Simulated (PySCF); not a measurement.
## Ionisation energy of Th⁺ by level of theory

Th⁺ [Rn] 6d1 7s2 (2D) → Th²⁺ [Rn] 5f1 6d1 (high-spin determinant), as a difference of total energies. Calculation: PySCF 2.14, in ANO-RCC-VTZP (9s8p6d4f2g1h, 120 functions); the spin-free X2C one-electron Hamiltonian (Gaussian nucleus). Correlated levels: valence and next inner shell: [Kr] 4d10 4f14 frozen. The calculations carry no spin-orbit coupling.

| method | ionisation energy (eV) |
| --- | --- |
| UHF | 12.900 |
| MP2 (valence and next inner shell) | 14.015 |
| SCS-MP2 (valence and next inner shell) | 13.991 |
| CCSD (valence and next inner shell) | 14.183 |
| CCSD(T) (valence and next inner shell) | 14.308 |

How much does correlation contribute at CCSD(T) (valence and next inner shell)?

14.308 − (12.900) = 1.408 eV, measured against UHF.

A first-order spin-orbit estimate (lowest level to lowest level, LS coupling) adds -0.094 eV.

Errors of the correlated levels include the incompleteness of this basis and the frozen core.

One determinant can mix LS terms or lose the atom's symmetry, so its energy needn't be that of a pure term.

For comparison: 12.1 ± 0.2 eV (measured; NIST Atomic Spectra Database, ionization energies).
